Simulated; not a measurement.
Q: The table gives one normalised radial function P(r) = r R(r) (large component) of Pa in [Rn] 5f2 6d1 7s2 (r in bohr). Calculated with a radial shooting solver on a logarithmic mesh with Libxc functionals: Dirac Kohn-Sham, PBE, spin-unpolarised, spherical densities, point nucleus; open shells fill j = l - 1/2 first.

r,P
0.003227,0.0000
0.004444,0.0000
0.00612,0.0000
0.008428,0.0000
0.01161,0.0001
0.01598,0.0005
0.02201,0.0015
0.03031,0.0044
0.04174,0.0124
0.05749,0.0322
0.07917,0.0756
0.1099,0.1582
0.1513,0.2731
0.2084,0.3738
0.287,0.3615
0.3953,0.1495
0.5443,-0.2325
0.7496,-0.6158
1.032,-0.8086
1.422,-0.7651
1.958,-0.5771
2.718,-0.3578
3.743,-0.1961
5.154,-0.0942
7.098,-0.0376
9.775,-0.0117
13.46,-0.0025

Which n and l does it have? It may be an empty orbital.

A: n = 5, l = 3: the number of nodes gives n - l - 1 = 1, the rise at small r points to l (this Dirac orbital starts as r^gamma with gamma = sqrt((l + 1)^2 - (Z/c)^2) = 3.94; the j = 7/2 orbital of l + 1 starts with the same power, but with a smaller coefficient, and then steepens), and the extent must fit the shell. The curve is that of 5f7/2; the two j differ most near the nucleus, where j = l - 1/2 has the larger amplitude, and in heavy atoms j = l - 1/2 is also the more compact. 5f7/2 (empty): eigenvalue -1.686 eV, 1 radial node at r = 0.453 bohr, <r> = 1.68 bohr, 90 % of the charge inside 2.83 bohr.

The run behind this needed 0.24 s on one thread (processor not recorded).
